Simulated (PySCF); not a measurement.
These 3 structures share the formula C4H6F2O2. Method used: PBE0-D3(BJ)/def2-SVP geometry optimisation, gas phase (PySCF 2.14.0). One conformer each; no zero-point energy, no entropy. No frequencies were run at this level. Point groups hold within 0.08 Å.

**Question.** Order them by energy at this level, lowest first, and give relative energies in kcal/mol.
A. `[CH3:1][C@@:2]1([O:3][CH:4]([F:5])[F:6])[CH2:7][O:8]1` with C1–C2–O3–C4 -82°, C2–O3–C4–F5 -161°
B. `[F:1][C:2]1([F:3])[CH2:4][O:5][CH2:6][O:7][CH2:8]1` with F1–C2–C4–O5 72°, C2–C4–O5–C6 55°, C4–O5–C6–O7 -62°, O5–C6–O7–C8 62°
C. `[F:1][CH2:2][C@@H:3]1[O:4][CH2:5][C@H:6]([F:7])[O:8]1` with F1–C2–C3–O4 -68°, C2–C3–O4–C5 -100°, C3–O4–C5–C6 -4°, O4–C5–C6–F7 104°, C5–C6–O8–C3 27°

**Answer.** B (0.0), C (4.0), A (10.5).

As drawn, the highest has a three-membered ring, which the lowest lacks.

| SMILES | E (Eh) | E rel (kcal/mol) | dipole (D) | point group | A, B, C (MHz) |
| --- | --- | --- | --- | --- | --- |
| FC1(F)COCOC1 | -505.25327 | 0.0 | 2.24 | Cs | 3467, 1881, 1634 |
| FC[C@@H]1OC[C@H](F)O1 | -505.24687 | 4.0 | 2.18 | C1 | 3598, 1554, 1378 |
| C[C@@]1(OC(F)F)CO1 | -505.23657 | 10.5 | 2.54 | C1 | 3791, 1490, 1227 |

Cost: 3 timed runs behind this (PBE0-D3(BJ)/def2-SVP geometry optimisation; inputs of 14 atoms) took 62 s to 2.1 min of wall time each, on one thread (processor not recorded).
